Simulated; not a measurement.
The bohrium anion Bh-, 108 electrons, occupied as [Rn] 5f14 6d6 7s2. All-electron calculation, scalar-relativistic Kohn-Sham, LDA (Slater exchange, VWN5 correlation), spin-polarised, spherical densities, finite nucleus; open shells are filled with parallel spins first (spin-orbit coupling, left out, can overturn this in heavy ions); Fermi nuclear charge, rms radius 5.97 fm (estimated from 0.836 A^(1/3) + 0.57 fm); hard spherical wall at 15 bohr. Program: a radial shooting solver on a logarithmic mesh with Libxc functionals.

Unscreened Slater integrals over Kohn-Sham orbitals (cm^-1). They are taken over the spin-up orbitals. Empty in this configuration: 7p.

\begin{tabular}{lr}
integral & value \\ \hline
F0(6d,6d) & 85013 \\
F2(6d,6d) & 42488 \\
F4(6d,6d) & 27556 \\
F0(6d,7s) & 72422 \\
G2(6d,7s) & 28009 \\
F0(6d,5f) & 111810 \\
F2(6d,5f) & 29594 \\
F4(6d,5f) & 14254 \\
G1(6d,5f) & 11253 \\
G3(6d,5f) & 9387.5 \\
G5(6d,5f) & 7356.8 \\
F0(6d,7p) & 34201 \\
F2(6d,7p) & 7624.6 \\
G1(6d,7p) & 4899.5 \\
G3(6d,7p) & 3076.1 \\
F0(7s,7s) & 65719 \\
F0(7s,5f) & 85278 \\
G3(7s,5f) & 3289.5 \\
F0(7s,7p) & 33677 \\
G1(7s,7p) & 8939.6 \\
F0(5f,5f) & 238560 \\
F2(5f,5f) & 120270 \\
F4(5f,5f) & 79544 \\
F6(5f,5f) & 58841 \\
F0(5f,7p) & 35329 \\
F2(5f,7p) & 1851.1 \\
G2(5f,7p) & 319.44 \\
G4(5f,7p) & 282.68 \\
F0(7p,7p) & 26138 \\
F2(7p,7p) & 13132 \\
\end{tabular}

Derived for the open shells (J is the average intra-shell exchange parameter used in DFT+U). 6d: Racah B = F2/49 - 5 F4/441 = 554.7 cm^-1, C = 35 F4/441 = 2187 cm^-1, C/B = 3.94, F4/F2 = 0.649, J = (F2 + F4)/14 = 5003 cm^-1.

Timing: the run behind this took 0.48 s (wall time) on one thread (processor not recorded).
